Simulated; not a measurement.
A set of 12 reactions (substitution), with CCSD(T)/CBS values in kJ/mol:

| reaction | ΔE |
| --- | --- |
| `CCC(C)C(=O)O` + `[OH][Al]([F])[Br]` → `C[O][Al]([F])[Br]` + `CCCC(=O)O` | 65.8 |
| `CCNC` + `N[SiH3]` → `CCN[SiH3]` + CH₃NH₂ | 12.6 |
| `CC(=N)O` + `O[SiH]1C=N1` → `CO[SiH]1C=N1` + `N=CO` | 87.7 |
| `N=C[SiH](N)N` + CH₃NH₂ → `CNC=N` + `N[SiH2]N` | -10.0 |
| `CC[Se]B(O)O` + `[OH][AlH][Cl]` → `C[O][AlH][Cl]` + `C[Se]B(O)O` | 65.4 |
| `NC(=O)C(O)O` + `N#CO` → `N#COC(O)O` + `NC=O` | 24.6 |
| `O=C[CH2][ZnH]` + HBr → `O=CCBr` + `[ZnH2]` | 69.1 |
| `C/C=C(\F)C=S` + `C=C(O)O` → `C=C(O)OC=S` + `C/C=C\F` | 43.3 |
| `CCSCC` + `[OH][Zn][O][SiH3]` → `C[O][Zn][O][SiH3]` + `CCSC` | 71.5 |
| `CCB(S)O[SiH3]` + `O[SiH2]N[SiH](O)F` → `CN([SiH2]O)[SiH](O)F` + `CB(S)O[SiH3]` | 37.1 |
| `C#CB(C)F` + `C[SeH]` → `C#C[Se]C` + `CBF` | 77.3 |
| `CBI` + `BO` → `BOC` + `BI` | 105.4 |

Computed with an electronic-structure code on PBE0-D4/def2-TZVP structures; ΔE is electronic, products minus reactants. CCSD(T)/CBS adds triple-zeta CCSD(T) − MP2 to the extrapolated MP2 energy (def2 sets, frozen cores). This one scheme is used for every species. Double bonds are as drawn, so ΔE can hold a change between cis and trans. DFT in def2-TZVPP. B3LYP here is the variant with VWN-RPA as its local correlation; programs differ in this. Elements past krypton have def2 core potentials. For Br, I, Se outer-core shells are correlated without core-valence functions, which leaves a few kJ/mol of doubt a bond. Scalar relativity is left out up to krypton. One conformer a species, not always the lowest.

Q: Give the mean, mean absolute and largest difference (level minus CCSD(T)/CBS, kJ/mol) for: PBE-D4, B3LYP-D4, ωB97X-V, B2PLYP, PBE, r2SCAN, PBE0, B3LYP, HF/def2-TZVPP, CCSD/def2-TZVPP, CCSD(T)/def2-TZVPP, HF/def2-QZVPP, HF/CBS(def2), CCSD/CBS(def2). (Best estimate.)

A: the program gave:
| level | mean | mean absolute | largest |
| --- | --- | --- | --- |
| PBE-D4 | -5.2 | 5.3 | -15.7 |
| B3LYP-D4 | -6.9 | 6.9 | -12.0 |
| ωB97X-V | -5.3 | 5.3 | -9.2 |
| B2PLYP | -5.3 | 5.3 | -10.2 |
| PBE | -6.0 | 6.1 | -17.6 |
| r2SCAN | -3.9 | 5.4 | -17.5 |
| PBE0 | -3.8 | 4.1 | -15.3 |
| B3LYP | -8.0 | 8.3 | -17.1 |
| HF/def2-TZVPP | -9.5 | 11.8 | -21.2 |
| CCSD/def2-TZVPP | -2.3 | 2.5 | -4.7 |
| CCSD(T)/def2-TZVPP | -2.1 | 2.1 | -3.6 |
| HF/def2-QZVPP | -9.7 | 12.0 | -21.7 |
| HF/CBS(def2) | -9.7 | 12.1 | -21.8 |
| CCSD/CBS(def2) | -0.2 | 1.2 | -2.3 |

The largest T1 diagnostic in the set is 0.016, for `[OH][Zn][O][SiH3]` (customary mark 0.02).

CCSD(T)/CBS is a level of theory with its own doubt, and the functionals carry their triple-zeta basis error, so these figures describe this set and don't rank the functionals.

Wall times of runs on species here (2 to 17 atoms): PBE-D4/def2-TZVPP single point (47 runs), 0.35 to 15 s each on 2 to 4 threads, plus one NVIDIA H100 GPU for 7 of the runs; wB97X-V/def2-TZVPP single point (47 runs), 0.75 to 18 s each on 2 to 4 threads, plus one NVIDIA H100 GPU for 7 of the runs; CCSD(T)/def2-QZVPP single point (10 runs), 4.8 s to 9.2 min each on 2 to 4 threads, plus one NVIDIA H100 GPU for 4 of the runs; PBE0-D4/def2-TZVP vibrational analysis (34 runs), 3.5 s to 5 min each on 2 to 4 threads, plus one NVIDIA H100 GPU for one of the runs. They ran on various AMD EPYC, Arm Neoverse and Intel Xeon processors (where recorded). Some hosts and some GPUs were shared with other jobs. The program was a development build.
